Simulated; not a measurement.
Coupled-cluster run, C₂H₇FGaNO (`CC(F)[O][GaH][NH2]`).

```yaml
crystal:
  periodic: [false, false, false]
  atoms:
    - {symbol: C, position_ang: [0.289641, -2.067269, 0.179350]}
    - {symbol: C, position_ang: [1.085710, -0.788286, 0.235685]}
    - {symbol: F, position_ang: [1.603836, -0.557749, -1.051771]}
    - {symbol: O, position_ang: [0.367342, 0.297411, 0.628357]}
    - {symbol: Ga, position_ang: [-0.714919, 1.182341, -0.518066]}
    - {symbol: N, position_ang: [-1.145140, 2.780409, 0.193796]}
    - {symbol: H, position_ang: [0.918866, -2.899748, -0.139017]}
    - {symbol: H, position_ang: [-0.536524, -1.959930, -0.528073]}
    - {symbol: H, position_ang: [-0.117128, -2.285593, 1.167874]}
    - {symbol: H, position_ang: [1.963883, -0.886162, 0.886326]}
    - {symbol: H, position_ang: [-1.242454, 0.604531, -1.851033]}
    - {symbol: H, position_ang: [-1.729918, 3.462500, -0.254930]}
    - {symbol: H, position_ang: [-0.743205, 3.117534, 1.051502]}
basis:
  gaussian: {orbitals: def2-SVP}
correlation: {method: ccsd_t}
```

```sh
$ dft run in.yaml --threads 2 --pin off --events-out ev --progress --plain --max-ram 32768MiB --backend cuda --devices 0, --max-vram 18GiB
```

Log, shortened:

```
Functional definition: HF
  name "HF"
  cite "Fock, Z. Phys. 61, 126 (1930) doi:10.1007/BF01340294"
  parent pbe
  exchange = exact_x
  correlation = 0
1375 factors; integrals over basis functions are off by at most 1.4e-3 eV
mean field evaluation 1: about -60713.4474 eV, gradient 4.9e1 eV
mean field evaluation 2: about -60713.5559 eV, gradient 4.9e1 eV
mean field evaluation 4: about -60718.8244 eV, gradient 4.2e0 eV
mean field evaluation 8: about -60718.8883 eV, gradient 9.1e-2 eV
mean field -60718.88829795 eV, -2231.3779882091 hartree, gradient 6.1e-7 eV, S^2 0.000000; 0 other end points of the search recorded, 0 dependent functions left out
14 core orbitals not correlated: weight in the atoms' cores, before any rotation towards them, 1.000 or more for the frozen orbitals, at most 0.000 for the correlated occupied ones
reference -60718.88829795 eV, -2231.3779882091 hartree; 23, 23 occupied and 100, 100 virtual orbitals, 1375 factors
second order -28.14105808 eV of doubles, -0.00000000 eV of singles
cycle   1  -28.13606081 eV  change    5.0e-3 eV  update   1.3e-1
cycle   2  -28.91174539 eV  change   -7.8e-1 eV  update   3.8e-2
cycle   3  -29.09171834 eV  change   -1.8e-1 eV  update   2.0e-2
cycle   4  -29.07810166 eV  change    1.4e-2 eV  update   5.1e-3
cycle   5  -29.07585853 eV  change    2.2e-3 eV  update   2.4e-3
cycle   6  -29.07609285 eV  change   -2.3e-4 eV  update   7.5e-4
cycle   7  -29.07566784 eV  change    4.3e-4 eV  update   2.7e-4
cycle   8  -29.07557832 eV  change    9.0e-5 eV  update   8.1e-5
cycle   9  -29.07559985 eV  change   -2.2e-5 eV  update   2.8e-5
perturbative correction -0.78000949 eV, -0.0286648200 hartree
Total energy: -60748.74390729 eV, -2232.4751616154 hartree
```

It took 5.5 s on 2 threads of an AMD EPYC 7R13 on a shared host and a share of an NVIDIA H100 80 GB, with 0.79 GiB of host memory at the peak.

Correlation energy per correlated electron: -0.649 eV. T1 diagnostic: 0.0133.
